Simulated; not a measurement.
Input (CCSD(T)/aug-cc-pVDZ):

Input:
```yaml
crystal:
  periodic: [false, false, false]
  atoms:
    - {symbol: C, position_ang: [1.93247872, -0.08126440, 0.33074858]}
    - {symbol: C, position_ang: [0.69176641, -0.29335810, 0.02596781]}
    - {symbol: C, position_ang: [-0.61454548, -0.46758402, -0.12127848]}
    - {symbol: O, position_ang: [-1.56059938, 0.62372403, -0.10743010]}
    - {symbol: H, position_ang: [2.60144646, 0.10003207, -0.52662456]}
    - {symbol: H, position_ang: [-1.13045468, -1.41076118, -0.23471314]}
    - {symbol: H, position_ang: [-1.04439465, 1.37417593, 0.20815091]}
basis:
  gaussian:
    orbitals: aug-cc-pVDZ
total_charge: -1
magnetization: {spin_polarized: false}
correlation: {method: ccsd_t, electrons: outside_noble_gas}
output: {forces: true}
```

End of the output:

```
cycle  12  -17.45964551 eV  change   -2.6e-5 eV  update   2.9e-5
cycle  13  -17.45965582 eV  change   -1.0e-5 eV  update   1.2e-5
cycle  14  -17.45966059 eV  change   -4.8e-6 eV  update   5.7e-6
cycle  15  -17.45966614 eV  change   -5.5e-6 eV  update   2.6e-6
perturbative correction -0.77629672 eV, -0.0285283781 hartree
the calculation of the forces begins
Total energy: -5191.37268188 eV, -190.7794272204 hartree
Atom 0 at     1.932479    -0.081264     0.330749 Å, force     1.857220     0.314564     0.884161 eV/Å
Atom 1 at     0.691766    -0.293358     0.025968 Å, force    -0.521237    -0.175411    -0.420283 eV/Å
Atom 2 at    -0.614545    -0.467584    -0.121278 Å, force    -1.192222    -0.093478    -0.104745 eV/Å
Atom 3 at    -1.560599     0.623724    -0.107430 Å, force    -0.321624     0.131049    -0.054597 eV/Å
Atom 4 at     2.601446     0.100032    -0.526625 Å, force     0.285446     0.074613    -0.325867 eV/Å
Atom 5 at    -1.130455    -1.410761    -0.234713 Å, force    -0.213187    -0.432222    -0.047924 eV/Å
Atom 6 at    -1.044395     1.374176     0.208151 Å, force     0.105604     0.180885     0.069255 eV/Å
Dipole moment:    -0.764758     0.181989    -0.354829 e Å
```
